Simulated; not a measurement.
Species: the indium ion In2+. Configuration: [Kr] 4d9 5s1 5d1 (not the ground configuration). Method: scalar-relativistic Kohn-Sham, PBEsol, spin-unpolarised, spherical densities, finite nucleus; Fermi nuclear charge, rms radius 4.6156 fm; computed with a radial shooting solver on a logarithmic mesh with Libxc functionals.

Normalised radial functions P(r) = r R(r), r in bohr:

| r | 3p | 4p | 5d |
|---|---|---|---|
| 0.002502 | 0.0108 | 0.0046 | 0.0000 |
| 0.002913 | 0.0142 | 0.0060 | 0.0000 |
| 0.003391 | 0.0185 | 0.0079 | 0.0000 |
| 0.003947 | 0.0242 | 0.0103 | 0.0000 |
| 0.004559 | 0.0312 | 0.0133 | 0.0000 |
| 0.005307 | 0.0408 | 0.0174 | 0.0001 |
| 0.006178 | 0.0531 | 0.0227 | 0.0001 |
| 0.007135 | 0.0681 | 0.0291 | 0.0001 |
| 0.008306 | 0.0882 | 0.0377 | 0.0002 |
| 0.00967 | 0.1139 | 0.0486 | 0.0003 |
| 0.01126 | 0.1463 | 0.0624 | 0.0004 |
| 0.013 | 0.1846 | 0.0788 | 0.0007 |
| 0.01514 | 0.2343 | 0.0999 | 0.0010 |
| 0.01762 | 0.2950 | 0.1258 | 0.0015 |
| 0.02051 | 0.3677 | 0.1567 | 0.0023 |
| 0.02369 | 0.4483 | 0.1908 | 0.0033 |
| 0.02758 | 0.5450 | 0.2317 | 0.0049 |
| 0.03211 | 0.6517 | 0.2766 | 0.0071 |
| 0.03738 | 0.7637 | 0.3234 | 0.0103 |
| 0.04317 | 0.8679 | 0.3663 | 0.0144 |
| 0.05025 | 0.9647 | 0.4052 | 0.0203 |
| 0.0585 | 1.0330 | 0.4307 | 0.0281 |
| 0.06756 | 1.0540 | 0.4347 | 0.0377 |
| 0.07865 | 1.0099 | 0.4088 | 0.0504 |
| 0.09156 | 0.8782 | 0.3435 | 0.0656 |
| 0.1066 | 0.6445 | 0.2331 | 0.0830 |
| 0.1231 | 0.3265 | 0.0873 | 0.1005 |
| 0.1433 | -0.0974 | -0.1014 | 0.1185 |
| 0.1668 | -0.5775 | -0.3055 | 0.1332 |
| 0.1942 | -1.0591 | -0.4931 | 0.1412 |
| 0.2243 | -1.4557 | -0.6197 | 0.1392 |
| 0.2611 | -1.7482 | -0.6609 | 0.1233 |
| 0.304 | -1.8645 | -0.5777 | 0.0910 |
| 0.3511 | -1.7995 | -0.3759 | 0.0449 |
| 0.4087 | -1.5708 | -0.0524 | -0.0171 |
| 0.4758 | -1.2364 | 0.3354 | -0.0868 |
| 0.5539 | -0.8726 | 0.7166 | -0.1546 |
| 0.6397 | -0.5629 | 1.0044 | -0.2069 |
| 0.7447 | -0.3124 | 1.1757 | -0.2389 |
| 0.867 | -0.1501 | 1.1893 | -0.2389 |
| 1.009 | -0.0614 | 1.0648 | -0.2030 |
| 1.166 | -0.0223 | 0.8646 | -0.1372 |
| 1.357 | -0.0063 | 0.6236 | -0.0393 |
| 1.58 | -0.0014 | 0.4020 | 0.0797 |
| 1.839 | -0.0002 | 0.2299 | 0.2089 |
| 2.124 | 0.0000 | 0.1200 | 0.3293 |
| 2.473 | 0.0000 | 0.0524 | 0.4405 |
| 2.879 | 0.0000 | 0.0194 | 0.5217 |
| 3.324 | 0.0000 | 0.0063 | 0.5596 |
| 3.87 | 0.0000 | 0.0016 | 0.5504 |
| 4.505 | 0.0000 | 0.0003 | 0.4897 |
| 5.245 | 0.0000 | 0.0000 | 0.3891 |
| 6.057 | 0.0000 | 0.0000 | 0.2795 |
| 7.052 | 0.0000 | 0.0000 | 0.1735 |
| 8.209 | 0.0000 | 0.0000 | 0.0925 |
| 9.557 | 0.0000 | 0.0000 | 0.0412 |
| 11.04 | 0.0000 | 0.0000 | 0.0159 |
| 12.85 | 0.0000 | 0.0000 | 0.0046 |

3p: eigenvalue -677.71 eV, 1 radial node at r = 0.139 bohr, <r> = 0.347 bohr, 90 % of the charge inside 0.522 bohr. 4p: eigenvalue -105.84 eV, 2 radial nodes at r = 0.132, 0.418 bohr, <r> = 0.914 bohr, 90 % of the charge inside 1.34 bohr. 5d: eigenvalue -10.197 eV, 2 radial nodes at r = 0.393, 1.43 bohr, <r> = 3.96 bohr, 90 % of the charge inside 5.80 bohr.

The run behind this took 0.16 s of wall time on one thread (processor not recorded).
